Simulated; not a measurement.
Reactions of `[SiH3][SiH2]CCl`.

Gas-phase electronic energies from the program, PBE0-D4/def2-TZVP geometries. CBS: MP2 limit from def2 TZ/QZ plus the TZ coupled-cluster correction, frozen cores. This one scheme is used for every species. Functionals use def2-TZVPP. def2 core potentials past Kr. For I outer-core shells are correlated without core-valence functions, which leaves a few kJ/mol of doubt a bond. Each species was taken in one conformer, which may not be the lowest.

```json
{"reaction": "`[SiH3][SiH2]CCl` + `C=C[SiH3]` → `[SiH3]/C=C\\CCl` + `[SiH3][SiH3]`", "MP2/CBS(def2) (eV)": "0.19", "B2PLYP (eV)": "0.17", "PBE0-D4 (eV)": "0.15", "ωB97M-V (eV)": "0.19", "CCSD(T)/CBS(def2) (eV)": "0.19"}
{"reaction": "`[SiH3][SiH2]CCl` + `[CH3][AlH][OH]` → `[CH3][AlH][O][SiH2][SiH3]` + `CCl`", "MP2/CBS(def2) (eV)": "-1.16", "B2PLYP (eV)": "-1.20", "PBE0-D4 (eV)": "-1.11", "ωB97M-V (eV)": "-1.16", "CCSD(T)/CBS(def2) (eV)": "-1.17"}
{"reaction": "`[SiH3][SiH2]CCl` + CH₃SH → `CS[SiH2][SiH3]` + `CCl`", "MP2/CBS(def2) (eV)": "-0.76", "B2PLYP (eV)": "-0.71", "PBE0-D4 (eV)": "-0.74", "ωB97M-V (eV)": "-0.69", "CCSD(T)/CBS(def2) (eV)": "-0.71"}
{"reaction": "`[SiH3][SiH2]CCl` + HI → `ClCI` + `[SiH3][SiH3]`", "MP2/CBS(def2) (eV)": "0.41", "B2PLYP (eV)": "0.44", "PBE0-D4 (eV)": "0.48", "ωB97M-V (eV)": "0.51", "CCSD(T)/CBS(def2) (eV)": "0.44"}
{"reaction": "`[SiH3][SiH2]CCl` + CH₃OH → `CO[SiH2][SiH3]` + `CCl`", "MP2/CBS(def2) (eV)": "-0.97", "B2PLYP (eV)": "-1.03", "PBE0-D4 (eV)": "-0.89", "ωB97M-V (eV)": "-0.97", "CCSD(T)/CBS(def2) (eV)": "-0.96"}
{"reaction": "`[SiH3][SiH2]CCl` + `NC(=O)[SiH2]F` → `NC(=O)[SiH2]CCl` + `F[SiH2][SiH3]`", "MP2/CBS(def2) (eV)": "0.13", "B2PLYP (eV)": "0.12", "PBE0-D4 (eV)": "0.12", "ωB97M-V (eV)": "0.11", "CCSD(T)/CBS(def2) (eV)": "0.12"}
{"reaction": "`[SiH3][SiH2]CCl` + `N[SiH2]O[SiH](N)O` → `N[SiH2]O[SiH2][SiH3]` + `N[SiH](O)CCl`", "MP2/CBS(def2) (eV)": "0.24", "B2PLYP (eV)": "0.23", "PBE0-D4 (eV)": "0.24", "ωB97M-V (eV)": "0.23", "CCSD(T)/CBS(def2) (eV)": "0.25"}
{"reaction": "`[SiH3][SiH2]CCl` + H–F → `FC[SiH2][SiH3]` + HCl", "MP2/CBS(def2) (eV)": "0.57", "B2PLYP (eV)": "0.33", "PBE0-D4 (eV)": "0.38", "ωB97M-V (eV)": "0.33", "CCSD(T)/CBS(def2) (eV)": "0.45"}
{"reaction": "`[SiH3][SiH2]CCl` + `CBN` → `CB(N)[SiH2][SiH3]` + `CCl`", "MP2/CBS(def2) (eV)": "0.03", "B2PLYP (eV)": "0.01", "PBE0-D4 (eV)": "-0.09", "ωB97M-V (eV)": "0.02", "CCSD(T)/CBS(def2) (eV)": "-0.01"}
{"reaction": "`[SiH3][SiH2]CCl` + `[NH2][AlH][OH]` → `[NH2][AlH][O][SiH2][SiH3]` + `CCl`", "MP2/CBS(def2) (eV)": "-1.19", "B2PLYP (eV)": "-1.24", "PBE0-D4 (eV)": "-1.14", "ωB97M-V (eV)": "-1.19", "CCSD(T)/CBS(def2) (eV)": "-1.19"}
```

Largest T1 diagnostic: 0.015, for `NC(=O)[SiH2]F`.

Wall times of runs on species here (2 to 15 atoms): PBE0-D4/def2-TZVPP single point (26 runs), 0.15 to 6 s each on 2 to 4 threads, plus one NVIDIA H100 GPU for 3 of the runs; B97M-V/def2-TZVPP single point (16 runs), 0.45 to 14 s each on 2 to 4 threads; wB97M-V/def2-TZVPP single point (26 runs), 0.55 to 23 s each on 2 to 4 threads, plus one NVIDIA H100 GPU for 3 of the runs; CCSD(T)/def2-TZVPP single point (26 runs), 0.25 s to 18 min each on 2 to 4 threads, plus one NVIDIA H100 GPU for 3 of the runs; PBE0-D4/def2-TZVP relaxation (26 runs), 0.65 s to 2.1 min each on 2 to 4 threads, plus one NVIDIA H100 GPU for 3 of the runs; PBE0-D4/def2-TZVP vibrational analysis (16 runs), 1.2 s to 3.3 min each on 2 to 4 threads. They ran on various AMD EPYC, Arm Neoverse and Intel Xeon processors (where recorded). Some hosts and some GPUs were shared, and the program was a development build.
